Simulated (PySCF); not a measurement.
Isomers of C8H8O, mass 120.058 u with the commonest isotopes. Computed with PBE0-D3(BJ)/def2-SVP geometry optimisation, gas phase in PySCF. One conformer each, none proved a minimum here; rigid rotors.

**Question.** Order these by rotational constant B, smallest first.
A. `[O:1]=[CH:2][C:3]1=[CH:4][C@@H:5]2[CH:6]=[CH:7][C@H:8]1[CH2:9]2` with O1–C2–C3–C4 177°
B. `CC1=CC=CC(=O)C=C1`
C. `[O:1]=[CH:2][CH2:3][c:4]1[cH:5][cH:6][cH:7][cH:8][cH:9]1` with O1–C2–C3–C4 -125°, C2–C3–C4–C5 -99°
D. `Cc1cccccc1=O`

**Answer.** C (980.6 MHz), B (1237 MHz), A (1364 MHz), D (1617 MHz).

**Question.** Order these by rotational constant A, smallest first.
A. `Cc1cccccc1=O`
B. `[O:1]=[CH:2][CH2:3][c:4]1[cH:5][cH:6][cH:7][cH:8][cH:9]1` with O1–C2–C3–C4 -125°, C2–C3–C4–C5 -99°
C. `[O:1]=[CH:2][C:3]1=[CH:4][C@@H:5]2[CH:6]=[CH:7][C@H:8]1[CH2:9]2` with O1–C2–C3–C4 177°
D. `[CH2:1]=[CH:2][c:3]1[cH:4][cH:5][c:6]([OH:7])[cH:8][cH:9]1` with C1–C2–C3–C4 173°, C5–C6–O7–H 180°
E. `c1(ccc(=O)ccc1)C`

**Answer.** A (2657 MHz), E (3420 MHz), C (3602 MHz), B (4092 MHz), D (5050 MHz).

**Question.** Order these by dipole moment, smallest first.
A. `Cc1cccc(=O)cc1`
B. `[O:1]=[CH:2][C:3]1=[CH:4][C@@H:5]2[CH:6]=[CH:7][C@H:8]1[CH2:9]2` with O1–C2–C3–C4 177°
C. `[CH2:1]=[CH:2][c:3]1[cH:4][cH:5][c:6]([OH:7])[cH:8][cH:9]1` with C1–C2–C3–C4 173°, C5–C6–O7–H 180° (4-vinylphenol)
D. `[CH3:1][c:2]1[cH:3][cH:4][c:5]([CH:6]=[O:7])[cH:8][cH:9]1` with C4–C5–C6–O7 0°
E. `[O:1]=[CH:2][CH2:3][c:4]1[cH:5][cH:6][cH:7][cH:8][cH:9]1` with O1–C2–C3–C4 -125°, C2–C3–C4–C5 -99°

**Answer.** C (1.45 D), E (2.62 D), B (3.34 D), D (3.73 D), A (4.81 D).

```json
{"SMILES": "O=CCc1ccccc1", "point group": "C1", "Ia (u·Å²)": "123.49", "Ib (u·Å²)": "515.37", "Ic (u·Å²)": "589.41", "κ": "-0.92", "μa (D)": "2.24", "μb (D)": "1.31", "μc (D)": "0.35"}
{"SMILES": "Cc1cccc(=O)cc1", "point group": "Cs", "Ia (u·Å²)": "147.76", "Ib (u·Å²)": "408.50", "Ic (u·Å²)": "553.11", "κ": "-0.74", "μa (D)": "4.75", "μb (D)": "0.76", "μc (D)": "0.00"}
{"SMILES": "O=CC1=C[C@@H]2C=C[C@H]1C2", "point group": "C1", "Ia (u·Å²)": "140.31", "Ib (u·Å²)": "370.38", "Ic (u·Å²)": "403.13", "κ": "-0.91", "μa (D)": "2.86", "μb (D)": "1.67", "μc (D)": "0.42"}
{"SMILES": "C=Cc1ccc(O)cc1", "point group": "near Cs", "Ia (u·Å²)": "100.07", "Ib (u·Å²)": "511.14", "Ic (u·Å²)": "610.83", "κ": "-0.92", "μa (D)": "0.56", "μb (D)": "1.34", "μc (D)": "0.02"}
{"SMILES": "Cc1ccc(C=O)cc1", "point group": "–", "Ia (u·Å²)": "101.22", "Ib (u·Å²)": "511.71", "Ic (u·Å²)": "609.74", "κ": "-0.92", "μa (D)": "3.52", "μb (D)": "1.25", "μc (D)": "0.06"}
{"SMILES": "Cc1cccccc1=O", "point group": "near Cs", "Ia (u·Å²)": "190.22", "Ib (u·Å²)": "312.63", "Ic (u·Å²)": "499.62", "κ": "-0.26", "μa (D)": "3.04", "μb (D)": "2.13", "μc (D)": "0.09"}
```

Cost: 6 timed runs behind this (PBE0-D3(BJ)/def2-SVP geometry optimisation; inputs of 17 atoms) took 44 s to 2.5 min of wall time each (median 69 s), on one thread of various AMD EPYC and Intel Xeon processors (where recorded). Some hosts were shared with other jobs, which can slow a run.
